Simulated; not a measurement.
Reaction (atomization): `OC1COB1F` → B• + 2 C• + F• + 4 H• + 2 O•

Program: an electronic-structure code. Geometries: PBE0-D4/def2-TZVP. ΔE: electronic, gas phase. CBS: MP2 limit from def2 TZ/QZ plus the TZ coupled-cluster correction, frozen cores. This one scheme is used for every species, atoms too. Functionals use def2-TZVPP. B3LYP here is the variant with VWN-RPA as its local correlation; programs differ in this. No spin–orbit coupling; open shells (•) take unrestricted orbitals. Spin–orbit coupling would lower the free atoms: a little for B, C, F, O. One conformer a species, not always the lowest.

```json
{"level": "PBE-D4", "ΔE (kJ/mol)": "4469.3", "difference from CCSD(T)/CBS": "156.1"}
{"level": "r2SCAN-D4", "ΔE (kJ/mol)": "4345.0", "difference from CCSD(T)/CBS": "31.8"}
{"level": "PBE0", "ΔE (kJ/mol)": "4333.3", "difference from CCSD(T)/CBS": "20.1"}
{"level": "B3LYP", "ΔE (kJ/mol)": "4277.8", "difference from CCSD(T)/CBS": "-35.4"}
{"level": "HF/def2-TZVPP", "ΔE (kJ/mol)": "3082.4", "difference from CCSD(T)/CBS": "-1230.8"}
{"level": "MP2/def2-TZVPP", "ΔE (kJ/mol)": "4347.7", "difference from CCSD(T)/CBS": "34.5"}
{"level": "SCS-MP2/def2-TZVPP", "ΔE (kJ/mol)": "4275.5", "difference from CCSD(T)/CBS": "-37.7"}
{"level": "CCSD/def2-TZVPP", "ΔE (kJ/mol)": "4122.5", "difference from CCSD(T)/CBS": "-190.7"}
{"level": "HF/def2-QZVPP", "ΔE (kJ/mol)": "3088.3", "difference from CCSD(T)/CBS": "-1224.9"}
{"level": "CCSD/CBS(def2)", "ΔE (kJ/mol)": "4235.6", "difference from CCSD(T)/CBS": "-77.6"}
{"level": "CCSD(T)/CBS", "ΔE (kJ/mol)": "4313.2", "difference from CCSD(T)/CBS": "0"}
```

Largest T1 diagnostic among the species: 0.014.

The D4 term adds +27.4 kJ/mol with B3LYP and +14.2 kJ/mol with PBE0; it sums over pairs of atoms, weighted by their polarisabilities, and B3LYP, whose exchange is more repulsive, gets the larger term. From PBE to PBE0 (25 % exact exchange), in def2-TZVPP and without D4, ΔE moves by −118.9 kJ/mol: exact exchange takes away binding that semilocal exchange gives to molecules. In def2-TZVPP, CCSD(T) changes the Hartree–Fock value by +1117.7 kJ/mol (the triples alone add +77.6 kJ/mol) and MP2 changes it by +1265.4 kJ/mol; breaking electron pairs costs correlation energy, which Hartree–Fock lacks.

For atomizations the MP2-based limit and the directly extrapolated one differ by several kJ/mol either way, and by 10 to 25 for some Ge, Se and Sn compounds, so smaller differences from it don't rank the levels.

Wall-clock times of runs on species here (10 atoms): PBE-D4/def2-TZVPP single point, 1.4 s; PBE0-D4/def2-TZVPP single point, 1.6 s; r2SCAN-D4/def2-TZVPP single point, 2.4 s; PBE0-D4/def2-TZVP relaxation, 12 s; MP2/def2-QZVPP single point, 14 s; CCSD(T)/def2-TZVPP single point, 43 s. They ran on 4 threads of Intel Xeon 6975P-C. The hosts were shared, so the times are rough. The program was a development build.
